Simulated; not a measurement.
Total energies of `Cl[SiH2]B1CN1`.

```xyz
10

Cl    0.591    0.405   -2.997
Si    0.707   -0.894   -1.396
B    -0.098   -0.018    0.192
C    -0.310    1.178    1.190
N    -0.931   -0.141    1.238
H     2.143   -1.195   -1.162
H     0.017   -2.146   -1.798
H    -0.956    2.014    0.929
H     0.422    1.404    1.963
H    -1.584   -0.608    1.840
```

The species carries charge 0 and has multiplicity 1. All single points use the PBE0-D4/def2-TZVP geometry. It is one conformer, not always the lowest. Basis def2-TZVPP.

RPA on PBE orbitals: Hartree–Fock energy of these orbitals -868.37812 Eh, correlation -1.30515 Eh (frozen core).

| functional | energy without D4 (Eh) | D4 term (kJ/mol) |
| --- | --- | --- |
| LDA (SPW92) | -866.74204 | – |
| BHLYP | -870.42766 | -26.6 |

(1) Give the same for PBE, revPBE, BLYP, r2SCAN, B97M-V, PBE0, B3LYP, r2SCANh, r2SCAN0, HSE06 (plane-wave form), CAM-B3LYP, LC-ωPBE, ωB97X-V, ωB97M-V, B2PLYP, PBE-QIDH. (An estimate is asked.)

B3LYP takes the VWN-RPA correlation (the form of Gaussian; ORCA's B3LYP/G). HSE06 is the plane-wave form, built on full-range PBE exchange. The double hybrids freeze the cores in their second-order part.

Results:

(1) The program gave:
| functional | energy without D4 (Eh) | D4 term (kJ/mol) |
| --- | --- | --- |
| PBE | -869.99771 | -20.9 |
| revPBE | -870.31826 | -61.0 |
| BLYP | -870.43844 | -45.4 |
| r2SCAN | -870.36815 | -5.2 |
| B97M-V | -870.30927 | – |
| PBE0 | -870.07800 | -17.8 |
| B3LYP | -870.54086 | -33.7 |
| r2SCANh | -870.36024 | -5.6 |
| r2SCAN0 | -870.34943 | -6.2 |
| HSE06 (plane-wave form) | -870.05658 | -16.7 |
| CAM-B3LYP | -870.45220 | -18.2 |
| LC-ωPBE | -870.19979 | – |
| ωB97X-V | -870.35086 | – |
| ωB97M-V | -870.40053 | – |
| B2PLYP | -870.13989 | – |
| PBE-QIDH | -869.88864 | – |

LC-ωPBE has ω = 0.4 bohr⁻¹.

Wall times of runs on this molecule (10 atoms): LC-wPBE/def2-TZVPP single point, 2.8 s; PBE0-D4/def2-TZVPP single point, 3.1 s; wB97X-V/def2-TZVPP single point, 8 s; wB97M-V/def2-TZVPP single point, 12 s; PBE0-D4/def2-TZVP relaxation, 24 s; PBE0-D4/def2-TZVP vibrational analysis, 2.3 min. They ran on 4 threads of Arm Neoverse V1 (where recorded). Some hosts were shared, so the times are rough. The program was a development build.
